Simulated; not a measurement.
Calculated with an electronic-structure code (gas phase, PBE0-D4/def2-TZVP geometries, no zero-point term in ΔE). CBS: MP2 limit from def2 TZ/QZ plus the TZ coupled-cluster correction, frozen cores. This one scheme is used for every species. DFT in def2-TZVPP. def2 core potentials past Kr. For Br, Sn outer-core shells are correlated without core-valence functions, which leaves a few kJ/mol of doubt a bond. Scalar relativity is left out up to krypton. Each species was taken in one conformer, which may not be the lowest.

Reaction (formal exchange of groups at a B–C bond): `CB(Br)C=S` + `[SnH4]` → `C[B](Br)[SnH3]` + `C=S`

```json
{"species": "`CB(Br)C=S`", "BLYP-D4 energy (Eh)": "-3075.87752"}
{"species": "`[SnH4]`", "BLYP-D4 energy (Eh)": "-216.60410"}
{"species": "`C[B](Br)[SnH3]`", "BLYP-D4 energy (Eh)": "-2854.99043"}
{"species": "`C=S`", "BLYP-D4 energy (Eh)": "-437.47824"}
```

Question: Work out ΔE.

Answer: ΔE = (-2854.99043) + (-437.47824) − (-3075.87752) − (-216.60410) = 0.01295 Eh = +34.0 kJ/mol. CCSD(T)/CBS gives +19.6 kJ/mol.

Largest T1 diagnostic among the species: 0.016.

Leaving LDA and LC-ωPBE aside and taking each functional with its dispersion term where it has one, the values, not all of them listed here, spread over 15.2 kJ/mol, from ωB97X-V to B97M-V. LDA lies +9.3 kJ/mol from PBE without D4. At CCSD(T), def2-SVP lies +14.1 kJ/mol from the extrapolated value and def2-TZVPP +5.9 kJ/mol. In def2-TZVPP, CCSD(T) changes the Hartree–Fock value by −5.9 kJ/mol (the triples alone add +0.7 kJ/mol) and MP2 changes it by −3.7 kJ/mol.

Wall-clock times of runs on species here (4 to 10 atoms): BLYP-D4/def2-TZVPP single point (4 runs), 0.5 to 2.5 s each; CCSD(T)/def2-SVP single point (4 runs), 0.3 to 10 s each; B97M-V/def2-TZVPP single point (4 runs), 2.1 to 12 s each; CCSD(T)/def2-TZVPP single point (4 runs), 1.8 s to 3.8 min each. They ran on 2 to 4 threads of various AMD EPYC and Arm Neoverse processors. The hosts were shared, so the times are rough. The program was a development build.
